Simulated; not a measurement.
A made-up structure of C₂H₄BCl, closed shell:

```json
{"atom": "C1", "x (Å)": "0.5988", "y (Å)": "0.8402", "z (Å)": "0.2437"}
{"atom": "C2", "x (Å)": "-0.0466", "y (Å)": "-0.5162", "z (Å)": "0.2442"}
{"atom": "B3", "x (Å)": "-0.9942", "y (Å)": "-1.0310", "z (Å)": "-0.6174"}
{"atom": "Cl4", "x (Å)": "-2.1489", "y (Å)": "-1.6909", "z (Å)": "-1.6483"}
{"atom": "H5", "x (Å)": "0.2328", "y (Å)": "1.4669", "z (Å)": "-0.5709"}
{"atom": "H6", "x (Å)": "0.4041", "y (Å)": "1.3714", "z (Å)": "1.1805"}
{"atom": "H7", "x (Å)": "-0.4977", "y (Å)": "-0.5229", "z (Å)": "1.2035"}
{"atom": "H8", "x (Å)": "0.2691", "y (Å)": "-1.2021", "z (Å)": "1.0321"}
```

It is relaxed with PBE-D4/def2-SVP and then PBE0-D4/def2-TZVP. Atoms count as bonded within 1.22 times the sum of their covalent radii (H–H: 0.88 Å). The end point is not checked to be a true minimum.

Task: Does its bonding change? (Judge from chemistry; the calculation decides.)

Result: Computed: Yes. Formed: C1–B3; broken: none.

Where it ends: The first stage lowers the energy by 5.09 eV in 17 steps. It ends as C₂H₄BCl ([Cl][B]1[CH2][CH2]1):
```
atom    x (Å)    y (Å)    z (Å)
  C1  -0.0176   0.6547   0.0151
  C2  -0.0224  -0.7365   0.7244
  B3  -0.9152  -0.4643  -0.4667
 Cl4  -2.1004  -1.0254  -1.5745
  H5   0.8762   0.9214  -0.5422
  H6  -0.4318   1.4925   0.5691
  H7  -0.4398  -0.7779   1.7266
  H8   0.8683  -1.3490   0.6157
```

Labels in which every atom is bracketed show which atoms are joined, not bond orders.

For scale, one of the runs: PBE0-D4/def2-TZVP relaxation, 154 basis functions, launched by `dft run in.yaml --threads 2 --pin off --events-out ev --progress --plain --max-ram 4352MiB`. Hardware: 2 CPU threads of an Arm Neoverse V1, shared host. Wall time about 19 s.
